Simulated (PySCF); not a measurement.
Trends in electronic spectra. Level of theory: PySCF 2.14.0, density-fitted response routines, TDDFT CAM-B3LYP/def2-SVPD, vertical, gas phase, core orbitals frozen in the response. Geometries: GFN2-xTB; one conformer of each isolated species. Triplets are in the Tamm–Dancoff approximation.

Problem. Rank by computed lowest singlet excitation energy, highest first.
A. `COC(=O)O[SiH2]O[SiH3]`
B. `O=C(O)C[Si@@H](O)O[SiH3]`
C. `O[Si@@H]1OC[C@H](O[SiH3])O1`
D. `N[C@@H]1C=C[S@@](=O)CC1`
E. `O[Si@@H]1OC[C@@H](O[SiH3])O1`

Solution. E (7.46 eV), C (7.34 eV), A (7.06 eV), B (5.95 eV), D (5.10 eV).

```csv
SMILES,S1 (eV),LUMO (eV),HOMO (eV),T1 (eV),f (S1),S1 mainly
O[Si@@H]1OC[C@@H](O[SiH3])O1,7.46,0.77,-9.63,7.15,0.007,H→L+1 (80%)
O[Si@@H]1OC[C@H](O[SiH3])O1,7.34,0.76,-9.60,7.04,0.003,H→L+1 (83%)
COC(=O)O[SiH2]O[SiH3],7.06,0.75,-10.12,6.64,0.000,H→L+5 (89%)
O=C(O)C[Si@@H](O)O[SiH3],5.95,0.67,-9.86,5.49,0.003,H-1→L+1 (25%)
N[C@@H]1C=C[S@@](=O)CC1,5.10,0.31,-8.06,4.20,0.027,H→L (86%)
```

H and L stand for HOMO and LUMO.

Mean S1 by what the SMILES shows (count): single bonds only 7.40 eV (2); a double or triple bond but no aromatic ring 6.04 eV (3).

Without π bonds the low states are Rydberg-like; a valence basis with one diffuse set may place them up to an eV too high.

Run times: 5 timed runs behind this (TDDFT CAM-B3LYP/def2-SVPD; inputs of 16 to 17 atoms) took 50 s to 2.3 min of wall time each (median 2.2 min), on one thread of Arm Neoverse N1 (where recorded). Some hosts were shared, so the times are rough.
